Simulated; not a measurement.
Consider the redistribution: `B[SiH](C)S` + `BO[SiH2]SC` → `CS[SiH](C)S` + `BO[SiH2]B`.

Computed with an electronic-structure code on PBE0-D4/def2-TZVP structures; ΔE is electronic, products minus reactants. CBS: MP2 limit from def2 TZ/QZ plus the TZ coupled-cluster correction, frozen cores. Functionals use def2-TZVPP. B3LYP here is the variant with VWN-RPA as its local correlation; programs differ in this. Each species was taken in one conformer, which may not be the lowest.

`B[SiH](C)S`:

Z-matrix (Å, degrees):
```
Si
C 1 1.874
S 1 2.149 2 111.2
B 1 2.008 2 114.1 3 121.8
H 1 1.497 2 108.3 3 -120.6
H 2 1.093 1 110.1 3 179.6
H 2 1.092 1 110.9 3 -60.2
H 2 1.092 1 110.8 3 60.0
H 3 1.344 1 95.7 2 -53.9
H 4 1.195 1 122.8 2 -139.9
H 4 1.197 1 119.8 2 42.2
```

`BO[SiH2]SC`:

Cartesian coordinates in Å:
```
B 2.040 0.722 0.245
O 1.521 -0.142 -0.648
Si 0.340 -1.297 -0.474
S -1.533 -0.627 -1.174
C -1.898 0.617 0.100
H 1.663 0.707 1.389
H 2.874 1.495 -0.134
H 0.718 -2.452 -1.315
H 0.254 -1.636 0.969
H -2.921 0.951 -0.072
H -1.230 1.474 0.014
H -1.828 0.187 1.099
```

`CS[SiH](C)S`:

Cartesian coordinates in Å:
```
C 0.466 1.292 -1.564
S 1.655 0.659 -0.347
Si 0.348 -0.361 0.983
C -0.621 -1.735 0.180
S -1.137 0.946 1.812
H 1.001 2.009 -2.185
H -0.360 1.800 -1.064
H 0.085 0.491 -2.196
H 1.262 -0.870 2.036
H 0.062 -2.463 -0.263
H -1.272 -1.348 -0.607
H -1.245 -2.245 0.918
H -0.245 1.826 2.296
```

`BO[SiH2]B`:

```xyz
10

B    -0.512   -1.071    1.815
O    -0.558   -0.021    0.977
Si   -0.383    0.103   -0.675
B     1.119    1.309   -1.214
H    -0.310   -2.178    1.384
H    -0.672   -0.868    2.986
H    -0.168   -1.259   -1.247
H    -1.668    0.637   -1.206
H     1.305    1.500   -2.381
H     1.849    1.849   -0.438
```

| level | ΔE (kcal/mol) | difference from CCSD(T)/CBS |
| --- | --- | --- |
| PBE-D4 | -1.0 | -0.4 |
| ωB97X-V | -0.7 | -0.1 |
| r2SCAN | -0.7 | -0.1 |
| B3LYP | -0.5 | 0.1 |
| CCSD(T)/def2-TZVPP | -0.4 | 0.2 |
| HF/def2-QZVPP | 0.1 | 0.7 |
| MP2/def2-QZVPP | -0.9 | -0.3 |
| SCS-MP2/def2-QZVPP | -0.7 | -0.1 |
| HF/CBS(def2) | 0.1 | 0.7 |
| CCSD/CBS(def2) | -0.6 | 0.0 |
| CCSD(T)/CBS | -0.6 | 0 |

Largest T1 diagnostic among the species: 0.013.

CCSD(T)/CBS has its own doubt, a few kJ/mol and more with outer-core shells, so smaller differences from it don't rank the levels.

Wall times of runs on species here (10 to 13 atoms): PBE-D4/def2-TZVPP single point (4 runs), 3 to 7 s each; PBE0-D4/def2-TZVPP single point (4 runs), 3 to 8.5 s each; wB97X-V/def2-TZVPP single point (4 runs), 9 to 22 s each; PBE0-D4/def2-TZVP relaxation (4 runs), 32 s to 1.8 min each; PBE0-D4/def2-TZVP vibrational analysis (3 runs), 2.2 to 5.8 min each; CCSD(T)/def2-TZVPP single point (4 runs), 84 s to 13 min each. They ran on 2 to 4 threads of various Arm Neoverse processors. The hosts were shared, and the program was a development build.
